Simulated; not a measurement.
`CB[SiH2]C` + `B[N](C)[ZnH]` → `BB[SiH2]C` + `C[N](C)[ZnH]`  (redistribution)

Isolated molecules relaxed with PBE0-D4/def2-TZVP; ΔE leaves out vibrations. CBS: MP2 limit from def2 TZ/QZ plus the TZ coupled-cluster correction, frozen cores. DFT in def2-TZVPP. B3LYP here is the variant with VWN-RPA as its local correlation; programs differ in this. Scalar relativity is left out up to krypton. One conformer a species, not always the lowest.

```csv
level,ΔE (kJ/mol)
B3LYP-D4,221.8
ωB97X-V,222.5
ωB97M-V,230.1
B2PLYP,228.5
PBE0,221.3
SCS-MP2/def2-QZVPP,234.5
HF/CBS(def2),228.8
MP2/CBS(def2),236.3
```

(1) What does CCSD(T)/CBS give? (Best estimate.)

Largest T1 diagnostic among the species: 0.016.

## Answers

(1) The calculation gave: +230.4 kJ/mol. The listed levels differ from it by -8.6, -7.9, -0.3, -1.9, -9.1, 4.1, -1.6, 5.9 kJ/mol.

In def2-TZVPP, CCSD(T) changes the Hartree–Fock value by +3.9 kJ/mol (the triples alone add +1.3 kJ/mol) and MP2 changes it by +9.8 kJ/mol. From PBE to PBE0 (25 % exact exchange), in def2-TZVPP and without D4, ΔE moves by +7.0 kJ/mol.

CCSD(T)/CBS has its own doubt, a few kJ/mol, so smaller differences from it don't rank the levels.

Wall-clock times of runs on species here (10 to 13 atoms): PBE0-D4/def2-TZVPP single point (4 runs), 2 to 4.3 s each; CCSD(T)/def2-TZVPP single point (2 runs), 78 s to 10 min each. They ran on 2 to 4 threads of various AMD EPYC and Arm Neoverse processors. The hosts were shared, and the program was a development build.
